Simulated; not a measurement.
Reactions of C$_{2}$H$_{8}$GaN (`[CH3][Ga]([CH3])[NH2]`).

Program: an electronic-structure code. Geometries: PBE0-D4/def2-TZVP. ΔE: electronic, gas phase. CCSD(T)/CBS is the MP2 limit (def2-TZVPP, def2-QZVPP) plus CCSD(T) − MP2 in def2-TZVPP, frozen cores. This one scheme is used for every species. Functionals use def2-TZVPP. B3LYP here is the variant with VWN-RPA as its local correlation; programs differ in this. Triplets are unrestricted, without spin–orbit coupling. Elements past krypton have def2 core potentials. For Ga, Se, Sn outer-core shells are correlated without core-valence functions, which leaves a few kJ/mol of doubt a bond. Scalar relativity is left out up to krypton. One conformer a species, not always the lowest.

```
                                                                                      reaction  ωB97M-V (kJ/mol)  B2PLYP (kJ/mol)  B3LYP-D4 (kJ/mol)  HF/CBS(def2) (kJ/mol)  CCSD(T)/CBS(def2) (kJ/mol)
                                 `[CH3][Ga]([CH3])[NH2]` + NH₃ → `[CH3][Ga]([NH2])[NH2]` + CH₄               -49              -53                -52                    -62                         -51
 `[CH3][Ga]([CH3])[NH2]` + `[CH3][SnH2][AlH2]` → `[CH3][SnH]([CH3])[AlH2]` + `[CH3][GaH][NH2]`                11               11                 10                     11                           9
                                                     `[CH3][Ga]([CH3])[NH2]` → `C[N](C)[GaH2]`               131              131                123                    122                         140
                               `[CH3][Ga]([CH3])[NH2]` → `[CH2]` (triplet) + `[CH3][GaH][NH2]`               469              459                459                    314                         472
       `[CH3][Ga]([CH3])[NH2]` + `F[CH2][GaH][F]` → `[CH3][Ga]([NH2])[CH2]F` + `[CH3][GaH][F]`                -6               -6                 -6                     -6                          -6
                                `[CH3][Ga]([CH3])[NH2]` + H₂Se → `[CH3][Ga]([CH3])[SeH]` + NH₃               -69              -69                -71                    -71                         -69
                                  `[CH3][Ga]([CH3])[NH2]` + H₂O → `[CH3][Ga]([NH2])[OH]` + CH₄               -77              -84                -81                    -93                         -74
`[CH3][Ga]([CH3])[NH2]` + `[CH3][Ga]([CH3])[OH]` → `[CH3][Ga]([CH3])[O][Ga]([CH3])[CH3]` + NH₃               -24              -26                -30                    -25                         -25
             `[CH3][Ga]([CH3])[NH2]` + `CB(F)[SiH2]O` → `[CH3][Ga]([CH3])[F]` + `CB(N)[SiH2]O`               -58              -58                -59                    -52                         -52
                      `[CH3][Ga]([CH3])[NH2]` + fluoromethane → `[CH3][Ga]([NH2])[CH2]F` + CH₄                11               12                  9                     17                          14
```

Largest T1 diagnostic: 0.015, for `C[N](C)[GaH2]`.

Wall times of runs on species here (3 to 19 atoms): PBE0-D4/def2-TZVPP single point (22 runs), 0.2 to 7 s each on 2 to 5 threads, plus one NVIDIA H100 GPU for one of the runs; B97M-V/def2-TZVPP single point (18 runs), 0.55 to 15 s each on 2 to 5 threads, plus one NVIDIA H100 GPU for one of the runs; CCSD(T)/def2-QZVPP single point (6 runs), 1.4 to 16 s each on 2 threads; MP2/def2-QZVPP single point (15 runs), 8 to 38 s each on 2 to 5 threads, plus one NVIDIA H100 GPU for one of the runs; PBE0-D4/def2-TZVP relaxation (22 runs), 0.8 s to 4.9 min each on 2 to 5 threads, plus one NVIDIA H100 GPU for one of the runs; PBE0-D4/def2-TZVP vibrational analysis (17 runs), 0.8 s to 3.7 min each on 2 to 4 threads. They ran on various AMD EPYC, Arm Neoverse and Intel Xeon processors (where recorded). Some hosts and some GPUs were shared with other jobs. The program was a development build.
